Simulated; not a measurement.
`[CH3][Al]([F])[SH]` + `N=[CH][AlH2]` → `N=[CH][Al]([F])[SH]` + `[CH3][AlH2]`  (redistribution)

Computed with an electronic-structure code on PBE0-D4/def2-TZVP structures; ΔE is electronic, products minus reactants. CCSD(T)/CBS is the MP2 limit (def2-TZVPP, def2-QZVPP) plus CCSD(T) − MP2 in def2-TZVPP, frozen cores. This one scheme is used for every species. DFT in def2-TZVPP. One conformer a species, not always the lowest.

`[CH3][Al]([F])[SH]`:

Z-matrix (Å, degrees):
```
C
Al 1 1.934
H 1 1.092 2 112.6
H 1 1.094 2 110.4 3 120.9
H 1 1.094 2 110.5 3 -121.0
F 2 1.650 1 120.1 3 178.5
S 2 2.176 1 125.7 3 -1.6
H 7 1.344 2 92.4 1 0.1
```

`N=[CH][AlH2]`:

```xyz
7

N     0.871   -0.210    1.272
C     0.407   -0.559    0.135
Al   -0.843    0.730   -0.698
H     1.516   -0.907    1.657
H     0.708   -1.517   -0.323
H    -1.213    2.047    0.093
H    -1.445    0.417   -2.136
```

`N=[CH][Al]([F])[SH]`:

```xyz
8

N    -0.373   -0.272    1.405
C     0.365   -0.806    0.513
Al    0.335    0.197   -1.179
F     1.211   -0.304   -2.480
S    -0.885    1.973   -1.274
H    -0.363   -0.788    2.290
H     0.936   -1.724    0.714
H    -1.225    1.724    0.010
```

`[CH3][AlH2]`:

Cartesian coordinates in Å:
```
C 0.878 0.093 -0.147
Al -1.029 -0.132 0.195
H 1.354 -0.828 -0.493
H 1.023 0.839 -0.938
H 1.421 0.456 0.730
H -1.873 -1.217 -0.604
H -1.774 0.788 1.257
```

**Question.** Is it downhill or uphill in electronic energy at CCSD(T)/CBS, and by how much? (Estimate.)

**Answer.** Computed: Nearly level: ΔE = -0.4 kcal/mol.

**Question.** What do these levels give: BLYP-D4, CAM-B3LYP-D4, ωB97X-V, ωB97M-V, PBE, BLYP, r2SCAN, LC-ωPBE, MP2/def2-SVP, CCSD(T)/def2-TZVPP, HF/def2-QZVPP, SCS-MP2/def2-QZVPP? (An estimate is asked.)

**Answer.** Computed: BLYP-D4 -0.8, CAM-B3LYP-D4 -0.6, ωB97X-V -0.6, ωB97M-V -0.7, PBE -0.8, BLYP -0.1, r2SCAN -0.9, LC-ωPBE -0.7, MP2/def2-SVP -1.3, CCSD(T)/def2-TZVPP -0.5, HF/def2-QZVPP 0.8, SCS-MP2/def2-QZVPP -0.3 kcal/mol.

Largest T1 diagnostic among the species: 0.013.

In def2-TZVPP, CCSD(T) changes the Hartree–Fock value by −1.1 kcal/mol (the triples alone add −0.2 kcal/mol) and MP2 changes it by −1.4 kcal/mol. Leaving LDA and LC-ωPBE aside and taking each functional with its dispersion term where it has one, the values, not all of them listed here, spread over 0.8 kcal/mol, from revPBE-D4 to B2PLYP. LDA lies −1.2 kcal/mol from PBE without D4.

Wall-clock times of runs on species here (7 to 8 atoms): CCSD(T)/def2-SVP single point (4 runs), 0.55 to 4.4 s each; PBE-D4/def2-TZVPP single point (4 runs), 1.3 to 3.6 s each; LC-wPBE/def2-TZVPP single point (2 runs), 1.4 to 3.8 s each; B97M-V/def2-TZVPP single point (4 runs), 4.2 to 14 s each; CCSD(T)/def2-TZVPP single point (4 runs), 6 s to 2.1 min each; CCSD(T)/def2-QZVPP single point, 6.2 min. They ran on 2 threads of Arm Neoverse V1 or Arm Neoverse V2 (where recorded). Some hosts were shared, so the times are rough. The program was a development build.
